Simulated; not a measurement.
`[CH3][SnH]([OH])[SH]` + `[CH3][Al]([CH3])[CH2]F` → `[CH3][SnH]([F])[SH]` + `[CH3][Al]([CH3])[CH2]O`  (redistribution)

Computed with an electronic-structure code on PBE0-D4/def2-TZVP structures; ΔE is electronic, products minus reactants. CCSD(T)/CBS is the MP2 limit (def2-TZVPP, def2-QZVPP) plus CCSD(T) − MP2 in def2-TZVPP, frozen cores. Functionals use def2-TZVPP. Elements past krypton have def2 core potentials. For Sn outer-core shells are correlated without core-valence functions, which leaves a few kJ/mol of doubt a bond. Each species was taken in one conformer, which may not be the lowest.

```tsv
level	ΔE (kJ/mol)
r2SCAN-D4	-30.9
ωB97M-V	-29.9
LC-ωPBE	-32.8
MP2/def2-SVP	-34.6
```

(1) What does CCSD(T)/CBS give? (Best estimate.)

Largest T1 diagnostic among the species: 0.013.

Answers

(1) The calculation gave: -29.1 kJ/mol. The listed levels differ from it by -1.8, -0.8, -3.7, -5.5 kJ/mol.

Leaving LDA and LC-ωPBE aside and taking each functional with its dispersion term where it has one, the values, not all of them listed here, spread over 3.5 kJ/mol, from revPBE-D4 to B2PLYP. At CCSD(T), def2-SVP lies −4.2 kJ/mol from the extrapolated value and def2-TZVPP +2.2 kJ/mol.

CCSD(T)/CBS has its own doubt, a few kJ/mol and more with outer-core shells, so smaller differences from it don't rank the levels.

Wall times of runs on species here (9 to 14 atoms): revPBE-D4/def2-TZVPP single point (4 runs), 1.4 to 3.3 s each; PBE0-D4/def2-TZVP vibrational analysis (4 runs), 2.5 to 4.5 min each. They ran on 4 threads of Arm Neoverse V2 or Intel Xeon Platinum 8259CL (where recorded). Some hosts were shared, and the program was a development build.
